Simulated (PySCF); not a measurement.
Ions at one geometry of Pb(ox)

PySCF 2.14.0, RKS PBE0, Pb def2-SVP with ECP60, O def2-SVP, C def2-SVP; non-relativistic Hamiltonian with scalar-relativistic core potentials where named; density fitting; no spin-orbit coupling; singlets restricted, open shells unrestricted. The geometry is relaxed for charge 0, singlet, vacuum:

```xyz
7

Pb    0.0000    0.0000   -0.6302
O     1.3579    0.0000    1.0307
O    -1.3579    0.0000    1.0307
C     0.7831    0.0000    2.2309
C    -0.7831    0.0000    2.2309
O     1.3917    0.0000    3.2611
O    -1.3917    0.0000    3.2611
```

Energies count from the relaxed state; an electron taken off or put on is at rest in vacuum. Charges and spins are Mulliken's.

| state | energy (eV) | spin squared | charge on Pb1 (e) | spin on Pb1 (e) | dipole about the centre of mass (D) |
| --- | --- | --- | --- | --- | --- |
| charge 0, singlet, vacuum | 0.00 | 0.00 | 0.96 | 0.00 | 9.64 |
| charge -1, doublet, vacuum | -1.81 | 0.75 | 0.22 | 0.95 | 8.81 |

Problem. What does the state charge +1, doublet, vacuum give?

Solution. energy (eV) 9.30, spin squared 0.76, charge on Pb1 (e) 1.23, spin on Pb1 (e) -0.01, dipole about the centre of mass (D) 2.28.

With an electron taken off (doublet) the charges change, summed by element, by Pb +0.26 e, O +0.52 e, C +0.21 e. The vertical ionisation energy is 9.30 eV, against −ε(HOMO) = 7.16 eV of the relaxed state. The level lies 2.1 eV too high, as is usual for semilocal functionals and global hybrids, which keep a self-interaction error.

With an electron put on (doublet) the charges change, summed by element, by Pb -0.74 e, O -0.20 e, C -0.05 e. The vertical electron affinity is 1.81 eV, against −ε(LUMO) = 3.64 eV of the relaxed state. The basis has no diffuse functions, which an added electron needs. The added electron's level lies above zero.

Open shells may have lower solutions than those found.

Run times: 4 timed runs behind this (inputs of 7 atoms) took 3.7 to 26 s of wall time each, on 2 threads of Arm Neoverse V1. The hosts were shared with other jobs.
